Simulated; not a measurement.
Ce4+, configuration [Kr] 4d9 5s2 5p6 5d1 (not the ground configuration).

Method: Dirac Kohn-Sham, PBEsol, spin-unpolarised, spherical densities, finite nucleus; open shells are shared between the two j in proportion to 2j + 1; Fermi nuclear charge, rms radius 4.8771 fm; computed with a radial shooting solver on a logarithmic mesh with Libxc functionals.

Energy parts (hartree):
part                       energy
total                  -8854.1595
kinetic                 9498.8144
electron-nucleus      -21461.1704
Hartree                 3312.6543
exchange-correlation    -204.4577

Orbitals (lengths in bohr, moments of r in powers of bohr; <r^-3> diverges for s and p1/2; r(90%) holds 90 % of the orbital's charge):
orbital,occ.,eigenvalue (hartree),<r^-3>,<1/r>,r(90%),<r^4>
1s1/2,2,-1479.983,-,63.32,0.0443,1.778e-06
2s1/2,2,-238.7735,-,14.93,0.163,0.0002926
2p1/2,2,-225.5940,-,14.91,0.145,0.0001840
2p3/2,4,-209.1964,7082,13.51,0.153,0.0002295
3s1/2,2,-53.16599,-,5.387,0.409,0.01192
3p1/2,2,-47.58309,-,5.301,0.403,0.01109
3p3/2,4,-44.35920,1430,4.951,0.420,0.01310
3d3/2,4,-34.58897,234.5,4.817,0.393,0.01002
3d5/2,6,-33.89634,213.3,4.728,0.399,0.01055
4s1/2,2,-12.38413,-,2.255,0.907,0.2942
4p1/2,2,-10.29670,-,2.155,0.942,0.3406
4p3/2,4,-9.58411,317.6,2.042,0.980,0.3980
4d3/2,3.6,-6.14115,44.12,1.838,1.08,0.5790
4d5/2,5.4,-6.01316,39.81,1.810,1.09,0.6075
4f5/2,0,-2.07926,5.639,1.390,1.46,2.022
4f7/2,0,-2.06285,5.515,1.381,1.47,2.070
5s1/2,2,-3.06149,-,0.9410,2.03,7.352
5p1/2,2,-2.43073,-,0.8553,2.23,10.63
5p3/2,4,-2.30105,57.76,0.8164,2.31,12.37
5d3/2,0.4,-1.39422,5.971,0.6434,2.95,32.04
5d5/2,0.6,-1.37703,5.392,0.6356,2.98,33.41
6s1/2,0,-1.11689,-,0.4322,4.23,141.0

The highest occupied level is 5d5/2 at -37.471 eV. The configuration is held as typed, so some empty levels lie below it. The electron density at the nucleus is 3.825e+05 e/bohr^3. The density falls to 0.001 e/bohr^3 at r = 3.44 bohr.

The run behind this took 0.11 s (wall time) on one thread (processor not recorded).
